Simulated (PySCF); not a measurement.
ClGaH₄O, neutral, multiplicity 1. Atoms are numbered in the order given.

```xyz
7

Ga     0.6871    -0.2410    -0.0038
H      1.1440    -1.1668     1.1610
H      1.5537     0.3786    -1.1493
Cl    -1.4445    -0.4785    -0.5502
O      0.1226     1.5641     1.0060
H     -0.8407     1.5175     0.8672
H      0.4176     2.3630     0.5461
```
Charge 0, spin multiplicity 1.

Geometry: ωB97X-D3(BJ)/def2-SVP.

The numbers are results of TDA-PBE0/def2-SVPD (PySCF 2.14.0), not measurements.

Vertical excitations. The molecule is in vacuum.

List the lowest excited states. (An estimate is asked for; the answer gives what the named calculation found.)


```csv
state,energy (eV),λ (nm),f,main pairs
S1,6.10,203,0.002,HOMO→LUMO 97 %
S2,6.90,180,0.018,HOMO→LUMO+1 93 %
S3,7.03,176,0.061,HOMO−1→LUMO 95 %
S4,7.32,169,0.002,HOMO−2→LUMO 89 %
S5,7.39,168,0.046,HOMO→LUMO+2 91 %
S6,7.47,166,0.009,HOMO−3→LUMO 88 %
S7,7.59,163,0.088,HOMO−1→LUMO+1 88 %
S8,7.95,156,0.085,HOMO→LUMO+3 80 %
S9,8.14,152,0.014,"HOMO−2→LUMO+1 58 %, HOMO−1→LUMO+2 20 %"
S10,8.18,152,0.004,"HOMO−1→LUMO+2 70 %, HOMO−2→LUMO+1 14 %"
T1,5.85,212,0,HOMO→LUMO 84 %
T2,6.50,191,0,"HOMO→LUMO+1 66 %, HOMO→LUMO+2 17 %"
T3,6.62,187,0,HOMO−1→LUMO 95 %
T4,6.93,179,0,"HOMO→LUMO+2 46 %, HOMO−2→LUMO 17 %, HOMO→LUMO+1 10 %, HOMO→LUMO+3 9 %"
```
Triplets are in the Tamm–Dancoff approximation.
